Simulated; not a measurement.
Species: CdF, net charge 0, doublet state. SMILES: [F][Cd]
Structure (B3LYP-D3(BJ)/def2-TZVP minimum search):
```xyz
2

Cd     0.0000     0.0000    -0.3189
F      0.0000     0.0000     1.7008
```
Charge 0, spin multiplicity 2.

Wanted: atomisation energy, in kcal/mol. Terms: LANL2DZ with its own core potentials from Na on; atomisation electronic, to ground-state atoms; def2 sets with scalar-relativistic core potentials past Kr; no spin-orbit coupling; UHF or UKS for open shells. Ab initio and DFT rows: single points at B3LYP-D3(BJ) geometries.

```csv
species,coefficient,"E at B3LYP/LANL2DZ, Eh","E at wB97X-V/def2-TZVPD, Eh"
[F][Cd],-1,-147.91878,-267.57681
Cd atom,+1,-48.07965,-167.74544
F atom,+1,-99.74999,-99.73522
```

 1 Eh = 627.5095 kcal/mol.

Problem. Compute it at each level from the table.

Solution. 
- B3LYP/LANL2DZ: the sum of coefficient times E is 0.08914 Eh, or 55.94 kcal/mol. Result: 55.9 kcal/mol.
- wB97X-V/def2-TZVPD: the sum of coefficient times E is 0.09615 Eh, or 60.34 kcal/mol. Result: 60.3 kcal/mol.
